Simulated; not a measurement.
One start relaxed at several levels (unnamed code in def2-TZVP; correlated levels with the program's default frozen cores; the program runs unrestricted): [ClGe]+, multiplicity 3.

```xyz
2

Cl     0.0647    -0.0348    -1.0175
Ge    -0.0647     0.0348     1.0175
```
Charge +1, spin multiplicity 3.

MP2 started from a stationary point reached with r2SCANh/def2-TZVP; CCSD(T) started from a stationary point reached with r2SCANh/def2-TZVP. Bonds are judged by distance (1.2 times the sum of covalent radii, 1.32 for bridging hydrogen, 1.5 where pieces are held stiffly; atoms across a flat four-ring of two O, N, S or halogen bridges, and doubly bridged s-block atoms, are not joined).

The multiplicity alone is fixed; the levels may sit in different spatial states.

```csv
level,first stationary point,lowering from it (kcal/mol),final structure,point group,Cl–Ge bonds (Å),lowest mode (cm⁻¹),"rough cost (core-s, shared machine)"
r2SCANh,minimum,0.0,same bonds,C∞v,2.097,397,70
CAM-B3LYP,minimum,0.0,same bonds,C∞v,2.164,293,60
MP2,minimum,0.0,same bonds,C∞v,2.081,451,70 (from a pre-relaxed start)
CCSD(T),minimum,0.0,same bonds,C∞v,2.126,362,1000 (from a pre-relaxed start)
```

r2SCANh: At this level the state lies 90.0 kcal/mol above the end found at multiplicity 1.
r2SCANh, CAM-B3LYP: At the end point <S²> = 2.01.
CAM-B3LYP: At this level the state lies 94.2 kcal/mol above the end found at multiplicity 1.
MP2: At this level the state lies 91.9 kcal/mol above the end found at multiplicity 1.
MP2: At the end point <S²> of the reference = 2.02.
CCSD(T): At this level the state lies 91.6 kcal/mol above the end found at multiplicity 1.
CCSD(T): At the end point <S²> of the reference = 2.03.
